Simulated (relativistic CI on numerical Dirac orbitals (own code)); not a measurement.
# Slater and spin-orbit integrals, Cm LVII

Calculated at this level of theory: Dirac-Coulomb-Breit CI, orbitals from a KLI potential per configuration, model QED, unscaled Slater integrals (own radial code, finite nucleus).

Slater integrals F^k, G^k are unscaled and averaged over j, outside the closed core [Ar] 3d10; ζ comes from projecting the Hamiltonian with its Breit term on Σ l·s of the shell.

- 4s2 4p6 4d4: F^2(4d,4d) = 343350, F^4(4d,4d) = 233980, ζ(4d) = 234420 cm⁻¹; <r>(4d) = 0.2897, <r^2>(4d) = 0.09615 (bohr units).
- 4s2 4p6 4d3 4f: F^2(4d,4d) = 343160, F^4(4d,4d) = 233860, ζ(4d) = 234190, F^2(4d,4f) = 347630, F^4(4d,4f) = 225070, G^1(4d,4f) = 334410, G^3(4d,4f) = 237270, G^5(4d,4f) = 176410, ζ(4f) = 49887 cm⁻¹; <r>(4d) = 0.2899, <r^2>(4d) = 0.09628, <r>(4f) = 0.2653, <r^2>(4f) = 0.07931 (bohr units).
- 4s2 4p5 4d5: ζ(4p) = 1.9835e+06, F^2(4d,4d) = 343290, F^4(4d,4d) = 233940, F^2(4p,4d) = 342520, G^1(4p,4d) = 420500, G^3(4p,4d) = 269900, ζ(4d) = 233830 cm⁻¹; <r>(4p) = 0.2895, <r^2>(4p) = 0.09533, <r>(4d) = 0.2898, <r^2>(4d) = 0.09618 (bohr units).

Problem. Give the Racah parameters of the d shell in 4s2 4p6 4d4.

Solution. B = F²/49 − 5F⁴/441 = 4354 cm⁻¹ and C = 35F⁴/441 = 18570 cm⁻¹.

Averages of the first 10 configurations, taken without configuration mixing, which lowers the lowest level and can move excited configurations by several eV; other configurations of the list can lie among them:

```tsv
Configuration	Parity	States	Average energy above the lowest level (eV)
4s2 4p6 4d4	even	210	178.8
4s2 4p6 4d3 4f	odd	1680	517.6
4s2 4p5 4d5	odd	1512	605.5
4s 4p6 4d5	even	504	1034.1
4s 4p6 4d4 4f	odd	5880	1369.7
4s2 4p6 4d3 5s	even	240	1182.8
4s2 4p6 4d3 5d	even	1200	1568.1
4s2 4p6 4d3 5g	even	2160	1830.7
4p6 4d6	even	210	1896.1
4p5 4d7	odd	720	2318.4
```

Time and hardware: the calculation behind this took 1.1 s on one thread of Intel Xeon 6975P-C (Granite Rapids). The host was shared with other jobs, which can slow a run.
